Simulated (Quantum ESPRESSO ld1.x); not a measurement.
The numbers below are computed, except where a source is named.
All-electron atom: Nd XXV in [Kr]. Level of theory: non-relativistic Kohn-Sham, LDA (Slater exchange, Perdew-Wang correlation), spin-polarised, spherical densities, point nucleus; relativity is left out, which matters for an element this heavy (ld1.x of Quantum ESPRESSO 7.5).

Unscreened Slater integrals over Kohn-Sham orbitals (eV). They are taken over the spin-up orbitals. Empty in this configuration: 4d.

integral    value
F0(4p,4p)  41.694
F2(4p,4p)  21.926
F0(4p,4s)  41.801
G1(4p,4s)  28.429
F0(4p,3d)  53.162
F2(4p,3d)  14.581
G1(4p,3d)  4.7572
G3(4p,3d)  4.7494
F0(4p,3p)  52.169
F2(4p,3p)  15.802
G0(4p,3p)  4.1770
G2(4p,3p)  5.0703
F0(4p,4d)  41.633
F2(4p,4d)  21.524
G1(4p,4d)  26.781
G3(4p,4d)  17.166
F0(4s,4s)  41.927
F0(4s,3d)  53.141
G2(4s,3d)  4.6335
F0(4s,3p)  52.179
G1(4s,3p)  5.0582
F0(4s,4d)  41.742
G2(4s,4d)  20.785
F0(3d,3d)  103.25
F2(3d,3d)  52.492
F4(3d,3d)  33.736
F0(3d,3p)  95.706
F2(3d,3p)  46.016
G1(3d,3p)  50.234
G3(3d,3p)  33.109
F0(3d,4d)  53.727
F2(3d,4d)  15.127
F4(3d,4d)  7.4882
G0(3d,4d)  4.8821
G2(3d,4d)  6.1029
G4(3d,4d)  4.7826
F0(3p,3p)  91.135
F2(3p,3p)  46.054
F0(3p,4d)  52.339
F2(3p,4d)  15.464
G1(3p,4d)  3.6617
G3(3p,4d)  3.8548
F0(4d,4d)  41.668
F2(4d,4d)  21.393
F4(4d,4d)  14.569

Cost: the calculation behind this needed 0.6 s of wall time on one thread of Intel Xeon at 2.6 GHz. The host was shared with other jobs, which can slow a run.
